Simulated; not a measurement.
Reaction (substitution at a C–Si bond): `C[SiH]1[SiH2]CS1` + `N#CCCO` → `COCCC#N` + `C1[SiH2][SiH2]S1`

Calculated with an electronic-structure code (gas phase, PBE0-D4/def2-TZVP geometries, no zero-point term in ΔE). CBS: MP2 limit from def2 TZ/QZ plus the TZ coupled-cluster correction, frozen cores. DFT in def2-TZVPP. B3LYP here is the variant with VWN-RPA as its local correlation; programs differ in this. One conformer a species, not always the lowest.

Question: Is it downhill or uphill in electronic energy at CCSD(T)/CBS, and by how much? (Estimate.)

Answer: the program gave: Uphill: ΔE = +20.5 kcal/mol.

Question: What do these levels give: BLYP-D4, r2SCAN-D4, B3LYP-D4, r2SCANh-D4, PBE-QIDH, PBE, PBE0, B3LYP, r2SCANh, CAM-B3LYP, HF/def2-SVP, MP2/CBS(def2)? (Best estimate.)

Answer: The calculation gave: BLYP-D4 18.8, r2SCAN-D4 20.3, B3LYP-D4 19.1, r2SCANh-D4 20.4, PBE-QIDH 20.6, PBE 19.8, PBE0 20.1, B3LYP 18.5, r2SCANh 20.3, CAM-B3LYP 18.2, HF/def2-SVP 14.3, MP2/CBS(def2) 22.0 kcal/mol.

Question: What do rigid-rotor, harmonic-oscillator terms from PBE0-D4/def2-TZVP frequencies (298.15 K, 1 bar) make of the CCSD(T)/CBS value? (Best estimate.)

Answer: the program gave: ΔZPE = -0.5 kcal/mol, ΔH = +19.6 kcal/mol, ΔS = -7 J/(mol·K), ΔG = +20.1 kcal/mol.

Largest T1 diagnostic among the species: 0.013.

In def2-TZVPP, CCSD(T) changes the Hartree–Fock value by +2.9 kcal/mol (the triples alone add +0.3 kcal/mol) and MP2 changes it by +4.5 kcal/mol. Leaving LDA and LC-ωPBE aside and taking each functional with its dispersion term where it has one, the values, not all of them listed here, spread over 2.0 kcal/mol, from CAM-B3LYP-D4 to PBE-QIDH.

Wall times of runs on species here (10 to 13 atoms): BLYP-D4/def2-TZVPP single point (4 runs), 1.2 to 2.3 s each; CAM-B3LYP-D4/def2-TZVPP single point (4 runs), 1.9 to 4.7 s each; CCSD(T)/def2-SVP single point (4 runs), 1.6 to 4.4 s each; CCSD(T)/def2-TZVPP single point (4 runs), 40 s to 3.5 min each. They ran on 2 to 4 threads of AMD EPYC 9B45 or Intel Xeon 6975P-C (where recorded). Some hosts were shared, and the program was a development build.
